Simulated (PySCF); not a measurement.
Ga(F)2(OH)(NH3) (F2GaH4NO), SMILES N.[OH][Ga]([F])[F] (of its parts, which are bonded in the computed structure), neutral, multiplicity 1.

Geometry optimised at PBE0-D3(BJ)/def2-SVP. The structure was generated by enumeration; whether it is a known compound was not checked. One conformer was computed; it need not be the lowest.

All values below come from PBE0/def2-TZVP (PySCF).

Symmetry labels are those of the subgroup Cs that the program uses (full group Cs).

Problem. List the valence orbital energies around the gap with their symmetry. (The exact figures need the calculation; the answer reports its results.)

Solution. 
```json
[
 {"orbital": "HOMO−7", "symmetry": "A'", "energy (eV)": "-11.50"},
 {"orbital": "HOMO−6", "symmetry": "A\"", "energy (eV)": "-11.16"},
 {"orbital": "HOMO−5", "symmetry": "A'", "energy (eV)": "-10.49"},
 {"orbital": "HOMO−4", "symmetry": "A\"", "energy (eV)": "-10.15"},
 {"orbital": "HOMO−3", "symmetry": "A'", "energy (eV)": "-10.09"},
 {"orbital": "HOMO−2", "symmetry": "A\"", "energy (eV)": "-9.97"},
 {"orbital": "HOMO−1", "symmetry": "A'", "energy (eV)": "-9.22"},
 {"orbital": "HOMO", "symmetry": "A\"", "energy (eV)": "-8.51"},
 {"orbital": "LUMO", "symmetry": "A'", "energy (eV)": "-0.48"},
 {"orbital": "LUMO+1", "symmetry": "A'", "energy (eV)": "0.66"},
 {"orbital": "LUMO+2", "symmetry": "A\"", "energy (eV)": "1.90"},
 {"orbital": "LUMO+3", "symmetry": "A'", "energy (eV)": "1.93"}
]
```
